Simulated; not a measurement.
Pt(nbd)Cl2 (C₇H₈Cl₂Pt) was relaxed with PBE-D4 (def2-SVP) in these states: neutral singlet, neutral triplet. The geometries follow in no particular order.

In the def2 sets Pt takes a core potential; there is no spin–orbit coupling.

A:

```xyz
18

Pt   -0.014   -1.299    1.638
C    -1.093    0.965    0.445
C     0.190    1.320    0.738
C     1.077    0.768   -0.383
C     0.107    0.927   -1.591
C    -1.053    0.178   -0.869
C    -0.319   -1.144   -0.525
C     1.020   -0.774   -0.219
H    -1.990    1.138    1.054
H     0.551    1.841    1.635
H     2.091    1.195   -0.463
H    -0.133    1.984   -1.825
H     0.459    0.408   -2.506
H    -2.013    0.059   -1.400
H    -0.651   -2.125   -0.896
H     1.908   -1.417   -0.311
Cl    0.578   -3.587    1.820
Cl   -0.715   -0.436    3.658
```

B:

| atom | x (Å) | y (Å) | z (Å) |
| --- | --- | --- | --- |
| Pt1 | -0.369 | -1.038 | 1.383 |
| C2 | -1.164 | 0.674 | 0.333 |
| C3 | 0.074 | 1.026 | 0.928 |
| C4 | 1.157 | 0.748 | -0.143 |
| C5 | 0.385 | 1.084 | -1.444 |
| C6 | -0.827 | 0.183 | -1.096 |
| C7 | -0.119 | -1.153 | -0.759 |
| C8 | 1.119 | -0.801 | -0.165 |
| H9 | -2.167 | 0.951 | 0.689 |
| H10 | 0.218 | 1.630 | 1.835 |
| H11 | 2.144 | 1.211 | 0.026 |
| H12 | 0.117 | 2.158 | -1.523 |
| H13 | 0.919 | 0.758 | -2.361 |
| H14 | -1.669 | 0.125 | -1.806 |
| H15 | -0.399 | -2.138 | -1.158 |
| H16 | 1.986 | -1.459 | -0.012 |
| Cl17 | 0.036 | -3.270 | 1.864 |
| Cl18 | -1.442 | -0.688 | 3.408 |

Task: Judge from the bond lengths which geometry belongs to which state (an estimate).

Result: A is the neutral triplet (Pt1–C3 2.777 Å, Pt1–C2 2.777 Å, C2–C3 1.364 Å); B is the neutral singlet (Pt1–C3 2.160 Å, Pt1–C2 2.160 Å, C2–C3 1.418 Å).

Timing: of two timed runs behind this (PBE-D4/def2-SVP relaxation; inputs of 18 atoms), the shorter took 14 s of wall time and the longer 70 s, on 4 threads of Intel Xeon 6975P-C. Launch command: `dft run in.yaml --threads 4 --pin off --events-out ev --progress --plain --max-ram 9574MiB`. The hosts were shared, so the times are rough. The program was a development build.
